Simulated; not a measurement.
Program: an electronic-structure code. Geometries: PBE0-D4/def2-TZVP. ΔE: electronic, gas phase. CBS: MP2 limit from def2 TZ/QZ plus the TZ coupled-cluster correction, frozen cores. Functionals use def2-TZVPP. B3LYP here is the variant with VWN-RPA as its local correlation; programs differ in this. Elements past krypton have def2 core potentials. For Ga, Ta outer-core shells are correlated without core-valence functions, which leaves a few kJ/mol of doubt a bond. Scalar relativity is left out up to krypton. One conformer a species, not always the lowest.

Reaction (redistribution): `[CH3][Ta](=[S])([Cl])[Cl]` + `[NH2][Ga]([F])[SH]` → `[NH2][Ta](=[S])([Cl])[Cl]` + `[CH3][Ga]([F])[SH]`

`[CH3][Ta](=[S])([Cl])[Cl]`:

```xyz
8

C     0.465   -0.175   -1.035
Ta   -0.381    0.150    0.885
S    -2.492    0.102    0.519
Cl    0.264   -1.600    2.197
Cl    0.289    2.222    1.561
H     0.143   -1.137   -1.444
H     0.155    0.608   -1.733
H     1.559   -0.169   -0.950
```

`[NH2][Ga]([F])[SH]`:

```xyz
7

N    -1.264   -0.803    0.299
Ga    0.114    0.295   -0.061
F    -0.242    2.013   -0.056
S     2.153   -0.280   -0.584
H    -1.147   -1.785    0.480
H    -2.132   -0.444    0.660
H     2.518    1.004   -0.739
```

`[NH2][Ta](=[S])([Cl])[Cl]`:

```xyz
7

N    -0.650   -1.043   -0.187
Ta    0.380    0.579    0.100
S     2.376    0.076   -0.510
Cl   -0.478    2.267   -1.193
Cl    0.313    1.143    2.321
H    -0.300   -1.918   -0.546
H    -1.640   -1.104    0.016
```

`[CH3][Ga]([F])[SH]`:

Cartesian coordinates in Å:
```
C -0.499 0.829 -0.746
Ga 0.204 -0.812 0.028
F 0.159 -2.277 -0.944
S 1.095 -1.212 1.990
H 0.045 1.057 -1.664
H -0.409 1.668 -0.057
H -1.550 0.685 -1.003
H 0.956 0.062 2.397
```

```csv
level,ΔE (kJ/mol),difference from CCSD(T)/CBS
PBE-D4,-81.8,-7.1
r2SCAN-D4,-77.8,-3.1
PBE0-D4,-78.4,-3.7
B3LYP-D4,-80.4,-5.7
ωB97M-V,-77.0,-2.3
PBE,-81.5,-6.8
PBE0,-78.3,-3.6
B3LYP,-80.0,-5.3
HF/def2-TZVPP,-70.0,4.7
MP2/def2-TZVPP,-74.1,0.6
SCS-MP2/def2-TZVPP,-72.9,1.8
CCSD/def2-TZVPP,-71.9,2.8
HF/def2-QZVPP,-68.6,6.1
MP2/def2-QZVPP,-74.1,0.6
SCS-MP2/def2-QZVPP,-72.7,2.0
HF/CBS(def2),-68.4,6.3
CCSD(T)/CBS,-74.7,0
```

Largest T1 diagnostic among the species: 0.020.

From PBE to PBE0 (25 % exact exchange), in def2-TZVPP and without D4, ΔE moves by +3.3 kJ/mol. In def2-TZVPP, CCSD(T) changes the Hartree–Fock value by −3.8 kJ/mol (the triples alone add −1.9 kJ/mol) and MP2 changes it by −4.1 kJ/mol.

CCSD(T)/CBS has its own doubt, a few kJ/mol and more with outer-core shells, so smaller differences from it don't rank the levels.

Wall times of runs on species here (7 to 8 atoms): PBE-D4/def2-TZVPP single point (4 runs), 1.9 to 4 s each on 2 to 4 threads; r2SCAN-D4/def2-TZVPP single point (4 runs), 4 to 8.5 s each on 2 to 4 threads; B97M-V/def2-TZVPP single point (3 runs), 7.5 to 16 s each on 4 threads; MP2/def2-QZVPP single point (3 runs), 14 to 23 s each on 4 threads; PBE0-D4/def2-TZVP relaxation (4 runs), 27 to 90 s each on 2 to 4 threads; PBE0-D4/def2-TZVP vibrational analysis (3 runs), 93 s to 2.9 min each on 4 threads. They ran on AMD EPYC 7R13 or Arm Neoverse V1 (where recorded). Some hosts were shared, so the times are rough. The program was a development build.
